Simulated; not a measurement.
Ru, 44 electrons, occupied as [Kr] 4d7 4f1 (not the ground configuration).

Method: Dirac Kohn-Sham, PBEsol, spin-unpolarised, spherical densities, finite nucleus; open shells are shared between the two j in proportion to 2j + 1; Fermi nuclear charge, rms radius 4.4809 fm; computed with a radial shooting solver on a logarithmic mesh with Libxc functionals.

Energy parts (eV):
part                       energy
total                 -123237.918
kinetic                128228.385
electron-nucleus      -297956.634
Hartree                 50059.703
exchange-correlation    -3569.371

Orbitals (lengths in bohr, moments of r in powers of bohr):
orbital,occ.,eigenvalue (eV),<r^2>,small-component weight
1s1/2,2,-21917.87,0.001511,2.58e-02
2s1/2,2,-3155.606,0.02497,5.34e-03
2p1/2,2,-2916.823,0.01877,5.35e-03
2p3/2,4,-2786.019,0.02012,5.16e-03
3s1/2,2,-560.0801,0.1858,1.46e-03
3p1/2,2,-467.4356,0.1825,1.40e-03
3p3/2,4,-445.2380,0.1922,1.35e-03
3d3/2,4,-281.0765,0.1751,1.24e-03
3d5/2,6,-276.7503,0.1781,1.22e-03
4s1/2,2,-81.9551,1.179,3.47e-04
4p1/2,2,-54.4037,1.410,2.95e-04
4p3/2,4,-51.0168,1.491,2.82e-04
4d3/2,2.8,-11.0433,3.247,1.50e-04
4d5/2,4.2,-10.7102,3.339,1.46e-04
5s1/2,0,-8.7623,10.57,4.22e-05
5p1/2,0,-4.5065,18.13,2.47e-05
5p3/2,0,-4.2972,19.28,2.33e-05
4f5/2,0.428571,-0.4288,333.6,8.49e-07
4f7/2,0.571429,-0.4288,333.6,8.49e-07

The highest occupied level is 4f7/2 at -0.429 eV. The configuration is held as typed, so some empty levels lie below it. The density falls to 0.001 e/bohr^3 at r = 3.82 bohr.

The calculation behind this needed 0.16 s of wall time on one thread (processor not recorded).
